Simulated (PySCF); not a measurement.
**Ra: excitation energy**

Ra [Rn] 7s2 (1S) → Ra [Rn] 6d1 7s1 (3D), as a difference of total energies. Computed with PySCF 2.14 in aug-cc-pwCVTZ-X2C, with scalar relativity by spin-free X2C-1e. Correlated levels: valence and next inner shell: [Xe] 4f14 5d10 frozen. The calculations carry no spin-orbit coupling.

```tsv
method	excitation energy (eV)	error (eV)
UHF	1.369	-0.400
MP2 (valence and next inner shell)	1.829	+0.060
SCS-MP2 (valence and next inner shell)	1.942	+0.173
CCSD (valence and next inner shell)	1.769	0.000
CCSD(T) (valence and next inner shell)	1.828	+0.059
```

Reference: 1.769 eV (measured; NIST levels, between the centres of gravity of the two terms).

Errors of the correlated levels include the incompleteness of this basis and the frozen core.
